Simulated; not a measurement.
Neutral gallium, configuration [Ar] 3d10 4s2 4p1 (the NIST ground configuration).

Calculated with a radial shooting solver on a logarithmic mesh with Libxc functionals: non-relativistic Kohn-Sham, B86b exchange with PBE correlation, spin-unpolarised, spherical densities, point nucleus.

Energy parts (eV):
| part | energy |
|---|---|
| total | -52380.096 |
| kinetic | 52344.815 |
| electron-nucleus | -125377.871 |
| Hartree | 22695.489 |
| exchange-correlation | -2042.529 |

Orbitals (lengths in bohr, moments of r in powers of bohr; <r^-3> diverges for s and p1/2; r(max) is where P^2 peaks; r(90%) holds 90 % of the orbital's charge):
orbital,occ.,eigenvalue (eV),r(max),r(90%),<r^-3>
1s,2,-10093.54,0.03261,0.0880,-
2s,2,-1232.355,0.1858,0.342,-
2p,6,-1091.819,0.1479,0.314,844.3
3s,2,-143.3516,0.5734,0.992,-
3p,6,-97.7665,0.5706,1.05,110.6
3d,10,-19.7892,0.5323,1.39,11.74
4s,2,-8.7348,1.928,3.64,-
4p,1,-2.6304,2.549,5.47,3.608

The highest occupied level is 4p at -2.630 eV. For comparison, the ionisation energy in NIST's Atomic Spectra Database is 5.999 eV (measured). In exact Kohn-Sham theory the highest level is minus the ionisation energy, but local and semilocal functionals leave it too shallow, through self-interaction and a potential that decays too fast; potentials with the right tail come closer.

Beside tabulated values, note that spin-unpolarised runs miss the spin-polarisation part of the exchange energy of open shells.

Timing: the calculation behind this needed 0.12 s of wall time on one thread (processor not recorded).
